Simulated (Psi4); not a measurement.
ethylene glycol (C2H6O2), singlet, at a GFN2-xTB geometry. Base run: CCSD(T)/def2-SVP (Psi4).

The Psi4 input:
```
memory 2 GB

molecule {
0 1
  O     1.38480944   -0.51703396    0.01925038
  C     0.63593471    0.66257732   -0.20411086
  C    -0.80962484    0.23953553   -0.46911940
  O    -1.37689539   -0.38967378    0.64803598
  H     2.30086070   -0.28391734    0.19614369
  H     0.67004895    1.31206457    0.68083693
  H     1.02225299    1.21537918   -1.07037932
  H    -1.42241621    1.11769774   -0.68142625
  H    -0.82464553   -0.43123556   -1.33973580
  H    -0.76727251   -1.08900366    0.91565150
}

set basis def2-svp
set freeze_core true

energy('ccsd(t)')
print_variables()
```

The base run was repeated with changes; each row names its change, and settings that it needs were set with it.

| change | ΔE vs base (kcal/mol) | MP2 correlation (Eh) | basis functions | core-seconds (rough) |
|---|---|---|---|---|
| base | 0.000 | -0.65715 | 86 | 80 |
| method = mp4 | 0.273 | -0.65715 | 86 | 40 |
| method = mp3 | (withheld) | -0.65683 | 86 | 5 |
| method = qcisd(t) | -0.270 | -0.65715 | 86 | 50 |
| method = mp2 | 34.91 | -0.65683 | 86 | 6 |
| method = dlpno-mp2 | 35.00 | -0.65668 | 86 | 7 |
| method = ccsd | (withheld) | -0.65715 | 86 | 40 |
| method = fno-ccsd(t) | 0.000 | -0.65715 | 86 | 60 |

### Question
Fill in the missing entries.

### Answer

- method = mp3, ΔE vs base (kcal/mol): 15.97
- method = ccsd, ΔE vs base (kcal/mol): 10.37
